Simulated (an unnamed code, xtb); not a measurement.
System: sum formula TaO₂Cl, net charge 0, singlet state. SMILES: [Cl][Ta](=[O])=[O]

Atoms: Ta1, O2, O3, Cl4. Bonds: Ta1-O2, Ta1-O3, Ta1-Cl4.

Optimised bond lengths (Å) and angles (degrees) at several levels: GFN-FF with xtb; GFN1-xTB with xtb; GFN2-xTB with xtb; B3LYP-D3(BJ)/def2-TZVP with the unnamed code.

```csv
coordinate,GFN-FF,GFN1-xTB,GFN2-xTB,B3LYP-D3(BJ)/def2-TZVP
Ta1-O2,1.767,1.710,1.738,1.737
Ta1-Cl4,2.250,2.276,2.255,2.330
O2-Ta1-O3,126.8,120.7,113.9,106.7
O2-Ta1-Cl4,116.6,116.1,104.3,110.4
```
